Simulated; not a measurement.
Compare A (`F[SiH]1C[SiH2]O1`) with its isomer B (`O=C[SiH](F)[SiH3]`).

Program: an electronic-structure code. Geometries: PBE0-D4/def2-TZVP. ΔE: electronic, gas phase. CCSD(T)/CBS adds triple-zeta CCSD(T) − MP2 to the extrapolated MP2 energy (def2 sets, frozen cores). Functionals use def2-TZVPP. B3LYP here is the variant with VWN-RPA as its local correlation; programs differ in this. Each species was taken in one conformer, which may not be the lowest.

Task: Which isomer does CCSD(T)/CBS put lower? Give the gap. (Best estimate.)

Result: the program gave: A, by 85.9 kcal/mol.

Task: Give E(B) − E(A) in kcal/mol with HF/def2-TZVPP, CCSD/def2-TZVPP, B2PLYP, PBE-D4, B3LYP, CCSD(T)/def2-TZVPP, ωB97M-V. (An estimate is asked.)

Result: The calculation gave: HF/def2-TZVPP 82.1, CCSD/def2-TZVPP 84.5, B2PLYP 82.6, PBE-D4 76.3, B3LYP 78.1, CCSD(T)/def2-TZVPP 83.8, ωB97M-V 86.2. None reverses the order clearly.

Largest T1 diagnostic: 0.015.

In def2-TZVPP, CCSD(T) changes the Hartree–Fock value by +1.7 kcal/mol (the triples alone add −0.7 kcal/mol) and MP2 changes it by +8.3 kcal/mol. From PBE to PBE0 (25 % exact exchange), in def2-TZVPP and without D4, E(B) − E(A) moves by +6.3 kcal/mol.

Wall-clock times of runs on species here (10 atoms): PBE-D4/def2-TZVPP single point (2 runs), 1.6 to 1.9 s each; CCSD(T)/def2-TZVPP single point (2 runs), 67 to 92 s each. They ran on 4 threads of Arm Neoverse V2 or Intel Xeon Platinum 8488C. The hosts were shared with other jobs. The program was a development build.
